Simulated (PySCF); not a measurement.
All values below come from ωB97X-D3(BJ)/def2-TZVP // PBE0-D3(BJ)/def2-TZVP (PySCF). Gas-phase values, no solvent. Delta-SCF ions had no search for a lower state. 

Reference species (SMILES): `C/C=[SiH]/C` (neutral, multiplicity 1).

```
Property                                  Value
--------------------------------------  -------
S1 oscillator strength                    0.425
vertical ionisation energy (Delta-SCF)  7.78 eV
```

Changed species: `C[SiH]1CC1`.

Question: Predict the effect on the S1 oscillator strength and vertical ionisation energy (Delta-SCF).

Answer: the S1 oscillator strength decreases by 0.163, to 0.262; the vertical ionisation energy (Delta-SCF) rises by 1.10 eV, to 8.88 eV.
